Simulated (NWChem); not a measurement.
Species: InH2OF3; SMILES of its parts O.[F][In]([F])[F]

```xyz
7

In     0.0154     0.1944    -0.1144
F      1.9558     0.0778    -0.2594
F     -0.8732     1.8156     0.4739
F     -1.0123    -1.1772    -1.0942
O     -0.1760    -1.4961     1.3960
H     -0.6422    -2.0707     0.7586
H      0.6646    -1.9315     1.5960
```
Atoms are numbered in this order, from 1.

All runs: NWChem. Coordinates come from a PBE0/def2-SVP (def2 core potentials past Kr) optimisation.

Task: What does the run give for PBE/STO-3G (all-electron, non-relativistic)? Quantities: highest occupied level (eV); orbital gap (eV); dipole (D).

Result: 
```yaml
highest occupied level (eV): -0.72
orbital gap (eV): 4.06
dipole (D): 3.48
```
